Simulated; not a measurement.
Molecule: C$_{4}$H$_{10}$N, charge -1, multiplicity 1. It need not be the lowest isomer of its formula. Whether it binds its extra electron was not tested at this geometry. 
Coordinates optimised at B3LYP-D3(BJ)/def2-TZVP:
```
C
H 1 1.0978
C 1 1.5260 2 107.81
H 3 1.0921 1 107.27 2 -67.66
H 3 1.0973 4 110.67 1 -123.13
H 3 1.0978 4 108.17 5 -117.98
C 1 1.5276 2 108.77 3 121.24
H 7 1.0947 1 110.86 2 60.91
H 7 1.0960 8 107.54 1 -121.00
H 7 1.0964 8 108.11 9 -115.82
C 1 1.5457 2 105.45 3 -117.69
N 11 1.4166 1 110.39 2 55.52
H 12 1.0228 11 107.86 1 169.86
H 11 1.1324 12 116.70 13 50.44
H 11 1.1373 14 102.29 1 -108.64
```
Charge -1, spin multiplicity 1.

Basis-set convergence of Hartree-Fock and CCSD correlation energies (hartree) with the program. Correlated levels leave the core frozen unless marked. Spin-orbit coupling is left out. Non-relativistic.

```
basis        functions       E(HF)  E(corr, CCSD)
-----------  ---------  ----------  -------------
aug-cc-pVDZ        205  -211.68615       -0.87290
aug-cc-pVTZ        460           …              …
```

Problem. Some entries are withheld; supply them.

Solution. 
- aug-cc-pVTZ, E(HF): -211.73555
- aug-cc-pVTZ, E(corr, CCSD): -1.01172
